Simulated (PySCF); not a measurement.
Isomers of C5H7FO4, mass 150.033 u with the commonest isotopes. Level of theory: PBE0-D3(BJ)/def2-SVP geometry optimisation, gas phase in PySCF 2.14.0. One conformer each, none proved a minimum here; rigid rotors.

**Question.** Order these by out-of-plane moment Σ m c² = (Ia + Ib − Ic)/2, largest first.
A. `[CH3:1][C:2](=[O:3])[O:4][C@@H:5]1[O:6][CH2:7][O:8][C@H:9]1[F:10]` with C1–C2–O4–C5 176°, C2–O4–C5–O6 -92°, O4–C5–O6–C7 -90°, C5–O6–C7–O8 -11°, O6–C7–O8–C9 -11°, C7–O8–C9–F10 -92°
B. `[CH3:1][CH2:2][O:3][C@@:4]1([F:5])[CH2:6][O:7][C:8](=[O:9])[O:10]1` with C1–C2–O3–C4 173°, C2–O3–C4–F5 59°
C. `[CH3:1][C:2](=[O:3])[C:4]1([F:5])[O:6][CH2:7][O:8][CH2:9][O:10]1` with C1–C2–C4–F5 -178°, C2–C4–O6–C7 -170°, C4–O6–C7–O8 54°, O6–C7–O8–C9 -58°, C7–O8–C9–O10 58°

**Answer.** C (85.66 u·Å²), A (77.65 u·Å²), B (69.94 u·Å²).

**Question.** Order these by radius of gyration √(Σ m r²/M), largest first.
A. `[CH3:1][CH2:2][O:3][C@@:4]1([F:5])[CH2:6][O:7][C:8](=[O:9])[O:10]1` with C1–C2–O3–C4 173°, C2–O3–C4–F5 59°
B. `[CH3:1][C:2](=[O:3])[O:4][C@@H:5]1[O:6][CH2:7][O:8][C@H:9]1[F:10]` with C1–C2–O4–C5 176°, C2–O4–C5–O6 -92°, O4–C5–O6–C7 -90°, C5–O6–C7–O8 -11°, O6–C7–O8–C9 -11°, C7–O8–C9–F10 -92°
C. `[CH3:1][C:2](=[O:3])[C:4]1([F:5])[O:6][CH2:7][O:8][CH2:9][O:10]1` with C1–C2–C4–F5 -178°, C2–C4–O6–C7 -170°, C4–O6–C7–O8 54°, O6–C7–O8–C9 -58°, C7–O8–C9–O10 58°

**Answer.** B (2.199 Å), A (2.170 Å), C (1.971 Å).

**Question.** Order these by dipole moment, largest first.
A. `[CH3:1][CH2:2][O:3][C@@:4]1([F:5])[CH2:6][O:7][C:8](=[O:9])[O:10]1` with C1–C2–O3–C4 173°, C2–O3–C4–F5 59°
B. `[CH3:1][C:2](=[O:3])[O:4][C@@H:5]1[O:6][CH2:7][O:8][C@H:9]1[F:10]` with C1–C2–O4–C5 176°, C2–O4–C5–O6 -92°, O4–C5–O6–C7 -90°, C5–O6–C7–O8 -11°, O6–C7–O8–C9 -11°, C7–O8–C9–F10 -92°
C. `[CH3:1][C:2](=[O:3])[C:4]1([F:5])[O:6][CH2:7][O:8][CH2:9][O:10]1` with C1–C2–C4–F5 -178°, C2–C4–O6–C7 -170°, C4–O6–C7–O8 54°, O6–C7–O8–C9 -58°, C7–O8–C9–O10 58°

**Answer.** A (4.30 D), C (3.14 D), B (2.72 D).

```json
{"SMILES": "CC(=O)O[C@@H]1OCO[C@H]1F", "point group": "C1", "Ia (u·Å²)": "185.35", "Ib (u·Å²)": "617.53", "Ic (u·Å²)": "647.58", "κ": "-0.96", "μa (D)": "0.89", "μb (D)": "1.51", "μc (D)": "2.07"}
{"SMILES": "CC(=O)C1(F)OCOCO1", "point group": "–", "Ia (u·Å²)": "199.63", "Ib (u·Å²)": "468.92", "Ic (u·Å²)": "497.22", "κ": "-0.92", "μa (D)": "2.73", "μb (D)": "1.55", "μc (D)": "0.00"}
{"SMILES": "CCO[C@@]1(F)COC(=O)O1", "point group": "C1", "Ia (u·Å²)": "196.69", "Ib (u·Å²)": "579.73", "Ic (u·Å²)": "636.54", "κ": "-0.91", "μa (D)": "3.73", "μb (D)": "1.81", "μc (D)": "1.15"}
```

Cost: 3 timed runs behind this (PBE0-D3(BJ)/def2-SVP geometry optimisation; inputs of 17 atoms) took 3.2 to 9 min of wall time each, on one thread of AMD EPYC (where recorded). Some hosts were shared, so the times are rough.
